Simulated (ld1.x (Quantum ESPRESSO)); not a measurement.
## An all-electron radial function and its pseudo partner (nobelium)

Columns: radius, all-electron u(r) and pseudo u(r) of the 7s shell (level -5.08 eV) of nobelium in the configuration [Xe] 4f14 5d10 6s2 5f13 6p6 6d1 7s2 7p0; PBE, scalar-relativistic, TM scheme, ld1.x (Quantum ESPRESSO) 7.5.

```csv
r (bohr),all-electron,pseudo
0.163,-0.0708,0.0134
0.325,0.0565,0.0275
0.488,0.1607,0.0434
0.650,-0.0442,0.0618
0.813,-0.2278,0.0840
0.975,-0.2781,0.1109
1.138,-0.2210,0.1438
1.300,-0.1063,0.1833
1.463,0.0294,0.2301
1.625,0.1615,0.2833
1.788,0.2797,0.3416
1.950,0.3777,0.4015
2.113,0.4559,0.4597
2.275,0.5146,0.5110
2.438,0.5567,0.5525
2.600,0.5842,0.5817
2.763,0.5998,0.5989
2.925,0.6053,0.6052
3.088,0.6028,0.6028
3.250,0.5938,0.5938
3.413,0.5795,0.5795
3.575,0.5614,0.5614
3.738,0.5400,0.5400
3.900,0.5166,0.5166
4.063,0.4916,0.4916
4.225,0.4659,0.4659
```

Question: How many radial nodes do the two functions have?

Answer: The all-electron 7s function has n − l − 1 = 6 (the table is too coarse to show those close to the nucleus); the pseudo-wave has 0, since the states of the same l below it are removed with the core.

Question: At about which radius was the pseudo-wave matched?

Answer: 3.25 bohr. The columns agree to 0.0005 from 2.92 bohr on; several derivatives are matched, so the curves merge somewhat inside the radius.

Question: Where does each function peak?

Answer: Outermost all-electron maximum near 2.92 bohr, pseudo maximum near 2.92 bohr (to the table’s step).

Question: Is the pseudo-wave norm-conserving?

Answer: Yes: the TM scheme keeps the norm inside the radius equal to the all-electron one, which fixes the energy derivative of the logarithmic derivative at the level.

Timing: the run behind this took 3 s of wall time on one thread (processor not recorded).
